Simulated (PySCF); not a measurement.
Compound: Ag(PMe3)I, C3H9AgIP (singlet state).
Bonds: Ag1–P2, Ag1–I15, P2–C3, P2–C4, P2–C5. Hydrogens: H6, H7, H8 on C3; H9, H10, H11 on C4; H12, H13, H14 on C5.

Method: PBE0-D3(BJ)/def2-SVP geometry optimisation, gas phase, def2 core potentials past Kr (PySCF 2.14.0); density fitting, grid level 1; the optimiser is geomeTRIC in internal coordinates, started from a GFN2-xTB structure with every atom displaced at random (about 0.03 Å).

Step 0: E = -24636.6787 eV
```
atom  x, y, z in Å  |  force x, y, z in eV/Å
Ag1     0.0661   -0.0827   -2.6905   -0.142   0.103   0.239
P2     -0.0197   -0.0171   -0.2703    0.540   0.646  -0.208
C3      1.1987   -1.0422    0.5463    2.986   1.402   0.539
C4      0.3638    1.6182    0.5491   -7.568  -2.109   2.085
C5     -1.5384   -0.5950    0.5393    0.521   1.479   2.047
H6      1.1490   -0.9404    1.6482   -0.203  -0.151  -0.202
H7      2.2826   -0.7116    0.2735   -1.707  -0.264   0.248
H8      1.1809   -2.0588    0.2575   -0.376  -1.602  -0.371
H9      1.2227    2.0345    0.3145    4.851   2.158  -1.451
H10    -0.5248    2.3002    0.2852    1.346  -0.586   0.052
H11     0.2173    1.4853    1.6701    0.574   0.035  -1.018
H12    -2.3509    0.0509    0.2816   -0.887   0.714  -0.480
H13    -1.8227   -1.5737    0.2526   -0.116  -1.480  -0.429
H14    -1.4656   -0.5102    1.6750    0.147  -0.319  -1.147
I15     0.0082   -0.0337   -5.2881    0.033  -0.025   0.096
```

Step 1: E = -24637.3638 eV
```
atom  x, y, z in Å  |  force x, y, z in eV/Å
Ag1     0.0602   -0.0608   -2.6270   -0.095   0.063   0.168
P2      0.0007   -0.0175   -0.2374    0.220   0.032  -0.188
C3      1.2626   -1.0670    0.5601    0.411  -0.043   0.127
C4      0.2805    1.6152    0.5469   -0.610  -0.193   0.149
C5     -1.5512   -0.5541    0.5513   -0.303   0.121   0.068
H6      1.2043   -0.9996    1.6578   -0.122  -0.087   0.015
H7      2.2680   -0.7232    0.2727   -0.044   0.101  -0.106
H8      1.1999   -2.1185    0.2411   -0.208   0.057   0.016
H9      1.2375    2.0547    0.2497    0.093   0.045  -0.004
H10    -0.5489    2.2789    0.2593    0.143   0.093  -0.211
H11     0.1992    1.5006    1.6388    0.299   0.022   0.062
H12    -2.3811    0.1087    0.2528    0.112  -0.079  -0.111
H13    -1.8016   -1.5784    0.2413    0.014  -0.005   0.017
H14    -1.4702   -0.5012    1.6479    0.066  -0.111   0.027
I15     0.0073   -0.0141   -5.2113    0.023  -0.016  -0.030
```

Q: Estimate the geometry and energy of step 2. (The exact step hangs on the optimiser's Hessian estimate; all steps are aligned on step 1, rigid shifts and turns removed.)

A: E = -24637.3965 eV, largest force 0.159 eV/Å
```
atom  x, y, z in Å  |  force x, y, z in eV/Å
Ag1     0.0479   -0.0479   -2.6010   -0.067   0.046   0.033
P2      0.0026   -0.0150   -0.2260    0.084  -0.008  -0.021
C3      1.2705   -1.0635    0.5689    0.096  -0.036   0.049
C4      0.2740    1.6205    0.5476   -0.143  -0.054   0.041
C5     -1.5565   -0.5649    0.5514   -0.101   0.002  -0.032
H6      1.1988   -1.0150    1.6672   -0.034  -0.028  -0.012
H7      2.2679   -0.7131    0.2671    0.013   0.013  -0.035
H8      1.1698   -2.1081    0.2368   -0.051   0.051   0.015
H9      1.2380    2.0449    0.2304   -0.045  -0.019   0.021
H10    -0.5348    2.2959    0.2355    0.044   0.065  -0.084
H11     0.2355    1.5295    1.6442    0.116   0.022   0.019
H12    -2.3808    0.0913    0.2309    0.050  -0.044  -0.026
H13    -1.7913   -1.5913    0.2318    0.010   0.029   0.010
H14    -1.4810   -0.5293    1.6488    0.012  -0.029   0.023
I15     0.0066   -0.0103   -5.1895    0.017  -0.012   0.001
```

The energy changes by -0.0326 eV. The first-order estimate −F·Δx gives -0.0486 eV and the mean of the old and new forces, exact on a quadratic surface, -0.0330 eV. The step makes an angle of 62° with the force vector and moves no atom by more than 0.047 Å.

The cost below is that of the whole optimisation. Hardware: an Arm Neoverse V1 with one thread, on a shared host. Cost: 1.8 min wall, 0.68 GiB resident at most.
